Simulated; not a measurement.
Consider the isomerisation: `BOC(C)C` → `BC(O)CC`.

Program: an electronic-structure code. Geometries: PBE0-D4/def2-TZVP. ΔE: electronic, gas phase. CCSD(T)/CBS is the MP2 limit (def2-TZVPP, def2-QZVPP) plus CCSD(T) − MP2 in def2-TZVPP, frozen cores. Functionals use def2-TZVPP. One conformer a species, not always the lowest. Close contacts that the SMILES don't draw, and that count in the energies: O···B 1.67 Å in `BC(O)CC`.

| level | ΔE (kJ/mol) |
| --- | --- |
| r2SCAN-D4 | 154.9 |
| ωB97X-V | 158.2 |
| B2PLYP | 165.5 |
| r2SCAN | 154.9 |

**Question.** What does CCSD(T)/CBS give? (Best estimate.)

**Answer.** The program gave: +160.3 kJ/mol. The listed levels differ from it by -5.4, -2.1, 5.2, -5.4 kJ/mol.

Largest T1 diagnostic among the species: 0.012.

In def2-TZVPP, CCSD(T) changes the Hartree–Fock value by −32.4 kJ/mol (the triples alone add −3.9 kJ/mol) and MP2 changes it by −34.4 kJ/mol. From PBE to PBE0 (25 % exact exchange), in def2-TZVPP and without D4, ΔE moves by +5.0 kJ/mol.

CCSD(T)/CBS has its own doubt, a few kJ/mol and more with outer-core shells, so smaller differences from it don't rank the levels.

Wall times of runs on species here (14 atoms): PBE0-D4/def2-TZVPP single point (2 runs), 2.9 to 3.3 s each; CCSD(T)/def2-TZVPP single point (2 runs), 3.6 to 4.6 min each. They ran on 4 threads of Arm Neoverse V1 (where recorded). Some hosts were shared, and the program was a development build.
